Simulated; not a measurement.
Q: Rn38+, configuration [Kr] 4d10 4f2. Calculated with a radial shooting solver on a logarithmic mesh with Libxc functionals: Dirac Kohn-Sham, PBE, spin-unpolarised, spherical densities, point nucleus; open shells are shared between the two j in proportion to 2j + 1. Some entries of the table are withheld. Estimate them.

| orbital | occ. | eigenvalue (eV) | <r^2> (bohr^2) |
|---|---|---|---|
| 1s1/2 | 2 | -100001.7 | 0.0003148 |
| 2s1/2 | 2 | -19458.26 | 0.004693 |
| 2p1/2 | 2 | -18773.99 | 0.003278 |
| 2p3/2 | 4 | -16022.97 | 0.004453 |
| 3s1/2 | 2 | -5927.543 | 0.03006 |
| 3p1/2 | 2 | -5621.398 | 0.02718 |
| 3p3/2 | 4 | -4991.991 | 0.03321 |
| 3d3/2 | 4 | -4501.040 | (1) |
| 3d5/2 | 6 | -4369.319 | (2) |
| 4s1/2 | 2 | -2444.843 | 0.1286 |
| 4p1/2 | 2 | (3) | 0.1273 |
| 4p3/2 | 4 | (4) | 0.1487 |
| 4d3/2 | 4 | -1909.622 | 0.1429 |
| 4d5/2 | 6 | -1872.263 | 0.1490 |
| 4f5/2 | 0.857143 | -1608.034 | 0.1271 |
| 4f7/2 | 1.14286 | -1597.345 | 0.1295 |
| 5s1/2 | 0 | -1309.287 | 0.4113 |
| 5p1/2 | 0 | -1247.256 | 0.4216 |
| 5p3/2 | 0 | -1176.312 | 0.4737 |

A: 
(1) 3d3/2 <r^2> (bohr^2): 0.02512
(2) 3d5/2 <r^2> (bohr^2): 0.02673
(3) 4p1/2 eigenvalue (eV): -2309.654
(4) 4p3/2 eigenvalue (eV): -2124.741

The calculation behind this took 0.19 s on one thread (processor not recorded).
